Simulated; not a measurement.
Reaction (redistribution): `N[SiH2]OCF` + `[OH][GaH2]` → `O[SiH2]OCF` + `[NH2][GaH2]`

Computed with an electronic-structure code on PBE0-D4/def2-TZVP structures; ΔE is electronic, products minus reactants. CCSD(T)/CBS adds triple-zeta CCSD(T) − MP2 to the extrapolated MP2 energy (def2 sets, frozen cores). Functionals use def2-TZVPP. For Ga outer-core shells are correlated without core-valence functions, which leaves a few kJ/mol of doubt a bond. Scalar relativity is left out up to krypton. One conformer a species, not always the lowest.

```tsv
level	ΔE (kcal/mol)	difference from CCSD(T)/CBS
PBE0-D4	-6.0	1.1
ωB97X-V	-6.1	1.0
r2SCAN	-6.2	0.9
HF/def2-TZVPP	-7.1	0.0
MP2/def2-TZVPP	-6.6	0.5
CCSD/def2-TZVPP	-6.8	0.3
HF/def2-QZVPP	-7.0	0.1
MP2/def2-QZVPP	-6.8	0.3
HF/CBS(def2)	-7.0	0.1
MP2/CBS(def2)	-7.1	0.0
CCSD(T)/CBS	-7.1	0
```

Largest T1 diagnostic among the species: 0.015.

CCSD(T)/CBS has its own doubt, a few kJ/mol and more with outer-core shells, so smaller differences from it don't rank the levels.

Wall times of runs on species here: PBE0-D4/def2-TZVP vibrational analysis (3 runs), 11 s to 1.8 min each. They ran on 2 to 4 threads of AMD EPYC 7B13 or AMD EPYC 9R45 (where recorded). Some shared hosts; development build.
